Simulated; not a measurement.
Input (RI-MP2/def2-TZVPPD):
A basis named .json is the Basis Set Exchange file of that set.

Input:
```yaml
crystal:
  periodic: [false, false, false]
  atoms:
    - {symbol: Zr, position_ang: [0.02771711, -0.22005480, 0.34240036]}
    - {symbol: O, position_ang: [-0.05811868, -1.65909430, -0.67111565]}
    - {symbol: O, position_ang: [0.70364923, 1.37833465, -0.58152725]}
    - {symbol: O, position_ang: [-0.78411610, 1.38103364, -0.45935892]}
basis:
  gaussian:
    orbitals: def2-TZVPPD.json
    fitting: {mean_field: def2-universal-jkfit, correlation: def2-TZVPPD-RIFIT.json}
total_charge: -1
magnetization: {spin_polarized: true, initial_magnetization: 1}
correlation: {method: mp2, electrons: outside_noble_gas}
```

Output:

```
Functional definition: HF
integrals: 0.13 GiB planned
486 factors; integrals over basis functions are off by at most 9.2e-1 eV
452 factors; integrals over basis functions are off by at most 9.7e-1 eV
mean field: 0.48 GiB planned
mean field evaluation 1: about -7375.2812 eV, gradient 3.3e1 eV
mean field evaluation 2: about -7373.6590 eV, gradient 4.3e1 eV
mean field evaluation 4: about -7380.6917 eV, gradient 1.3e0 eV
mean field evaluation 8: about -7380.7654 eV, gradient 9.4e-3 eV
mean field evaluation 16: about -7380.3119 eV, gradient 3.0e0 eV
mean field evaluation 32: about -7378.2650 eV, gradient 5.9e0 eV
mean field -7380.76545122 eV, -271.2381274697 hartree, gradient 5.0e-6 eV, S^2 0.752648; 5 other end points of the search recorded, 0 dependent functions left out
7 core orbitals not correlated
reference -7380.76545122 eV, -271.2381274697 hartree; 12, 11 occupied and 157, 158 virtual orbitals, 452 factors
second order -23.31656182 eV of doubles, -0.00000000 eV of singles
Total energy: -7404.08201304 eV, -272.0949953121 hartree
```

This state (charge -1, doublet) is run at the relaxed geometry of the species with charge 0 and multiplicity 1.
